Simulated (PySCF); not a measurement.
**31P chemical shifts**

Method: shielding tensors at PBE0/pcSseg-1 (GIAO), structure optimised with GFN2-xTB, in PySCF (non-relativistic Hamiltonian, one computed conformer, no solvent, fast rotation and ring inversion assumed for equivalent nuclei).

Shieldings were converted by a linear fit to measured shifts: 31P: δ = 270.09 − 0.828σ (rms 18.1 ppm, 64 shifts vs H3PO4, solution or neat liquid). A few per cent of atoms miss by over 2 rms, more outside the fitted compound classes.

(1) Give the 31P shifts of `O=[P@H]1C=C1F`, `CCP1(=N)CC1`, `CCc1pccs1`, `O=CC(=O)[SiH2][SiH2]P`.

(2) Order these by 31P shift, lowest first.
A. CC(=O)c1pcoc1F
B. CP([SiH3])C(F)(F)F
C. Cc1nn(C2CC2)cp1
D. Cc1pcpc(C)c1C
E. [SiH3]c1ccpcc1
F. [pH]1[pH][pH][pH][pH]1

## Answers

(1) 
| compound | environment | δ (ppm) |
| --- | --- | --- |
| O=[P@H]1C=C1F | phosphorus bonded to 2 C, O, H, in a 3-membered ring | -70.9 |
| CCP1(=N)CC1 | phosphorus bonded to 3 C, N, in a 3-membered ring | -77.1 |
| CCc1pccs1 | phosphorus bonded to 2 C, in a 5-membered ring | 183.7 |
| O=CC(=O)[SiH2][SiH2]P | phosphorus bonded to Si, 2 H | -221.4 |

(2) F (-98.8 ppm, ring phosphorus), B (-78.3 ppm, phosphorus bonded to 2 C, Si), C (103.6 ppm, phosphorus bonded to 2 C, in a 5-membered ring), A (139.7 ppm, phosphorus bonded to 2 C, in a 5-membered ring), E (204.8 ppm, phosphorus bonded to 2 C, in a 6-membered ring), D (221.7 ppm, phosphorus bonded to 2 C, in a 6-membered ring).

Cost: 10 timed runs behind this (PBE0/pcSseg-1 NMR shielding; inputs of 7 to 19 atoms) took 6.7 to 94 s of wall time each (median 20 s), on one thread of Arm Neoverse V1 or Arm Neoverse V2 (where recorded). Some hosts were shared with other jobs.
